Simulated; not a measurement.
Geometry optimisation, DFT PBE-D3(BJ), scalar-relativistic, plane waves, PAW.

The input (input.yaml):

```yaml
accuracy: low
crystal:
  lattice:
    - [10.46, 0.0, 0.0]
    - [0.0, 15.69, 0.0]
    - [0.0, 0.0, 19.845]
  atoms:
    - { symbol: K, position: [0.25, 0.1666667, 0.0503905] }
    - { symbol: K, position: [0.75, 0.1666667, 0.0503905] }
    - { symbol: K, position: [0.25, 0.5, 0.0503905] }
    - { symbol: K, position: [0.75, 0.5, 0.0503905] }
    - { symbol: K, position: [0.25, 0.8333333, 0.0503905] }
    - { symbol: K, position: [0.75, 0.8333333, 0.0503905] }
    - { symbol: K, position: [0.0, 0.0, 0.1821618] }
    - { symbol: K, position: [0.5, 0.0, 0.1821618] }
    - { symbol: K, position: [0.0, 0.3333333, 0.1821618] }
    - { symbol: K, position: [0.5, 0.3333333, 0.1821618] }
    - { symbol: K, position: [0.0, 0.6666667, 0.1821618] }
    - { symbol: K, position: [0.5, 0.6666667, 0.1821618] }
    - { symbol: K, position: [0.25, 0.1666667, 0.313933] }
    - { symbol: K, position: [0.75, 0.1666667, 0.313933] }
    - { symbol: K, position: [0.25, 0.5, 0.313933] }
    - { symbol: K, position: [0.75, 0.5, 0.313933] }
    - { symbol: K, position: [0.25, 0.8333333, 0.313933] }
    - { symbol: K, position: [0.75, 0.8333333, 0.313933] }
    - { symbol: K, position: [0.0, 0.0, 0.4457042] }
    - { symbol: K, position: [0.5, 0.0, 0.4457042] }
    - { symbol: K, position: [0.0, 0.3333333, 0.4457042] }
    - { symbol: K, position: [0.5, 0.3333333, 0.4457042] }
    - { symbol: K, position: [0.0, 0.6666667, 0.4457042] }
    - { symbol: K, position: [0.5, 0.6666667, 0.4457042] }
    - { symbol: Au, position: [0.1749486, 0.2255932, 0.5676493] }
basis:
  ecutwfc: 420.0
kpoints:
  mp_grid: { grid: [1, 1, 1] }
hamiltonian:
  xc: pbe
  dispersion: d3bj
scf:
  occupations: { method: fermi_dirac, width: 0.05 }
  lower_state_search: "off"
relax:
  f_tol: 0.08
  max_steps: 25
  adjacent_minimum: "off"
  constraints: [{ sites: [0, 1, 2, 3, 4, 5] }]
```

Command:

```bash
$ dft run input.yaml --threads 4 --pin off --max-ram 10240MiB --backend cpu --events-out ev --progress --plain --runs-dir out
```

Where does it end, and by what steps?

The forces met the threshold. The force dipped under the threshold on the way, but the program's further checks kept it going. Limits of this set-up: coarse k mesh, slab without dipole correction, low accuracy level. After 14 steps the energy has fallen by 1.085 eV; Au25 moved furthest, 2.62 Å. Joined: K13–Au25 (5.18 → 3.19 Å), K19–Au25 (4.66 → 3.34 Å), K20–Au25 (5.47 → 3.33 Å), K22–Au25 (4.50 → 3.34 Å).

```tsv
step	energy less start (eV)	largest force component (eV/Å)	accepted
0	0.0000	0.541	yes
1	-0.0941	0.524	yes
2	-0.2344	0.450	yes
3	-0.3576	0.380	yes
4	-0.4712	0.375	yes
5	-0.5823	0.382	yes
6	-0.6885	0.370	yes
7	-0.7861	0.350	yes
8	-0.8704	0.297	yes
9	-0.9376	0.271	yes
10	-1.0014	0.144	yes
11	-1.0457	0.103	yes
12	-1.0693	0.031	yes
13	-1.0808	0.015	yes
14	-1.0855	0.015	yes
```

```xyz
25
Lattice="10.4600 0.0000 0.0000 0.0000 15.6900 0.0000 0.0000 0.0000 19.8450" Properties=species:S:1:pos:R:3
K 2.615 2.615 1.000
K 7.845 2.615 1.000
K 2.615 7.845 1.000
K 7.845 7.845 1.000
K 2.615 13.075 1.000
K 7.845 13.075 1.000
K -0.077 -0.041 3.609
K 5.284 -0.036 3.607
K -0.082 5.279 3.595
K 5.289 5.274 3.592
K -0.133 10.477 3.774
K 5.341 10.476 3.769
K 2.611 2.620 5.743
K 7.823 2.636 6.128
K 2.602 7.837 6.036
K 7.828 7.721 6.238
K 2.599 13.099 6.067
K 7.827 13.215 6.271
K 0.176 0.343 8.721
K 5.025 0.352 8.704
K 0.177 4.935 8.734
K 5.026 4.922 8.713
K 0.006 10.438 8.695
K 5.183 10.445 8.702
Au 2.603 2.633 8.935
```

Run time: 79 s on 4 threads of AMD EPYC 9R14 (Zen 4), on a shared host, peak memory 2.2 GiB.
